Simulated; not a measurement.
The nuclear charge of the bohrium ion Bh+ is varied continuously with 106 electrons held in [Rn] 5f14 6d4 7s2. Method: scalar-relativistic Kohn-Sham, LDA (Slater exchange, Perdew-Wang correlation), spin-unpolarised, spherical densities, point nucleus; computed with a radial shooting solver on a logarithmic mesh with Libxc functionals. By the Hellmann-Feynman theorem dE/dZ = E(electron-nucleus)/Z, the electronic potential at the nucleus. The scalar-relativistic energy here is not variational (the density holds large components alone), so the two differ by a part that grows with Z.

Z      E (hartree)  E(electron-nucleus)/Z (hartree)  HOMO  e(HOMO) (eV)  <r> HOMO (bohr)
106    -40514.7576                         -1004.31    6d        -3.866            2.356
106.1  -40617.2606                         -1006.21    6d        -4.690            2.315
106.2  -40719.9636                         -1008.11    6d        -5.543            2.277
106.3  -40822.8672                         -1010.02    6d        -6.422            2.242
106.4  -40925.9716                         -1011.94    6d        -7.327            2.209
106.5  -41029.2775                         -1013.86    6d        -8.256            2.178
106.6  -41132.7853                         -1015.78    6d        -9.209            2.149
106.7  -41236.4953                         -1017.70    6d       -10.184            2.121
106.8  -41340.4083                         -1019.63    6d       -11.180            2.095
106.9  -41444.5245                         -1021.57    6d       -12.198            2.071
107    -41548.8446                         -1023.51    6d       -13.235            2.047
107.1  -41653.3689                         -1025.45    6d       -14.293            2.024
107.2  -41758.0981                         -1027.40    6d       -15.369            2.003
107.3  -41863.0327                         -1029.35    6d       -16.464            1.982
107.4  -41968.1731                         -1031.31    6d       -17.577            1.962
107.5  -42073.5200                         -1033.27    6d       -18.708            1.943
107.6  -42179.0738                         -1035.24    6d       -19.856            1.925
107.7  -42284.8350                         -1037.21    6d       -21.021            1.907
107.8  -42390.8043                         -1039.19    6d       -22.202            1.890
107.9  -42496.9822                         -1041.17    6d       -23.400            1.873
108    -42603.3692                         -1043.16    6d       -24.614            1.857

The central difference of E at Z = 107 is -1044.222 hartree, to compare with the third column; the second derivative is -20.4 hartree.

Timing: 21 timed runs behind this took 0.27 to 0.32 s of wall time each (median 0.29 s), on one thread (processor not recorded).
